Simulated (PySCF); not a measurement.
Here is a job for PySCF.
```python
from pyscf import gto, scf, dft

mol = gto.M(
    atom='''
C    -0.194952    0.156859    1.403666
C    -0.001194    0.082410    0.043784
H    -0.293780    1.106309    1.898547
H    -0.253923   -0.725966    2.013739
C     0.075906    1.211654   -0.740905
H     0.227959    1.147651   -1.802926
H    -0.014872    2.193241   -0.312045
C     0.110667   -1.267270   -0.613767
H     0.387261   -2.030937    0.108215
H    -0.847354   -1.543913   -1.053266
H     0.852147   -1.248297   -1.408931
''',
    basis='cc-pvdz',
    charge=0,
    spin=1,
    verbose=4,
)

mf = dft.UKS(mol)
mf.xc = 'pbe'
mf = mf.density_fit(auxbasis='def2-universal-jkfit')
mf.kernel()
mf.analyze()
```

Problem. Estimate the total energy that DF-PBE/cc-pVDZ in PySCF returns for this input.

Solution. -156.3512 Eh

Problem. Give the number of basis functions at the level DF-PBE/cc-pVDZ.

Solution. 91

Problem. What nuclear repulsion energy does DF-PBE/cc-pVDZ give?

Solution. 113.3549 Eh

Problem. Predict the HOMO energy from DF-PBE/cc-pVDZ.

Solution. -4.38 eV

Problem. Give the dipole moment at the level DF-PBE/cc-pVDZ.

Solution. 0.35 D

These values belong to the state on which the SCF converged, which isn't shown to be the lowest.

Problem. Roughly what does it cost on one core?

Solution. about 15 core-seconds (a rough figure).
